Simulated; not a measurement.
Reactions of `FC([SiH3])[SeH]`.

Program: an electronic-structure code. Geometries: PBE0-D4/def2-TZVP. ΔE: electronic, gas phase. CCSD(T)/CBS is the MP2 limit (def2-TZVPP, def2-QZVPP) plus CCSD(T) − MP2 in def2-TZVPP, frozen cores. This one scheme is used for every species. For Ge, Se, Ti outer-core shells are correlated without core-valence functions, which leaves a few kJ/mol of doubt a bond. Scalar relativity is left out up to krypton. One conformer a species, not always the lowest.

```tsv
reaction	MP2/CBS(def2) (kJ/mol)
`FC([SiH3])[SeH]` + `NC[CH2][GeH3]` → `[SiH3]C[CH2][GeH3]` + `NC(F)[SeH]`	-34
`FC([SiH3])[SeH]` + `N#CO` → `N#COC(F)[SiH3]` + H₂Se	36
`FC([SiH3])[SeH]` + `NC#[C][GeH3]` → `NC#C[SeH]` + `F[CH]([SiH3])[GeH3]`	50
`FC([SiH3])[SeH]` + `C[O][Ti]([OH])([F])[F]` → `C[O][Ti]([F])([F])[SeH]` + `OC(F)[SiH3]`	40
`FC([SiH3])[SeH]` + `OC(F)Cl` → `OC(F)[SeH]` + `FC([SiH3])Cl`	23
```

Problem. Give the CCSD(T)/CBS values in the same order. (An estimate is asked.)

Solution. Computed: -31, 28, 48, 40, 21 kJ/mol.

Largest T1 diagnostic: 0.023, for `C[O][Ti]([OH])([F])[F]`.

Wall times of runs on species here: PBE0-D4/def2-TZVP vibrational analysis (9 runs), 4.5 s to 5.5 min each. They ran on 2 threads of various AMD EPYC, Arm Neoverse and Intel Xeon processors. Shared hosts; development build.
